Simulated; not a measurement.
Spin states of TiH2, started bent 150. Each multiplicity (1, 3) was relaxed separately, from its own PBE0/def2-TZVP geometry; that of the singlet:

```xyz
3

Ti    -0.0110    -0.0282    -0.5753
H      1.5254     0.0366     0.2575
H     -1.5144    -0.0084     0.3178
```

Charge 0. Energies are electronic, without zero-point terms. Runs at multiplicity 5 are not shown (unconverged, doubtful or too high), so this orders the listed states alone. The multiplicity alone is fixed; the spatial state is the one that the search reached.

Results with frozen-core CCSD(T)/def2-TZVP (unrestricted):

```
state                          ΔE (kcal/mol)  <S²> of the reference  point group                 bonding  Hessian
-----------------------------  -------------  ---------------------  -----------  ----------------------  -------
broken-symmetry M_S = 0 state            7.1                   1.00          C2v  same bonds, bent, 131°  minimum
triplet                                  0.0                   2.02          C2v  same bonds, bent, 132°  minimum
```

- broken-symmetry M_S = 0 state: distances Ti1–H2 1.761 Å, Ti1–H3 1.761 Å; angles at Ti1 131°.
- triplet: distances Ti1–H2 1.768 Å, Ti1–H3 1.768 Å; angles at Ti1 132°.

Frozen core orbitals: 5, fewer than the noble-gas cores hold.
broken-symmetry M_S = 0 state: With <S²> = 1.00 for the reference, this M_S = 0 solution mixes singlet and triplet and is not a pure singlet.
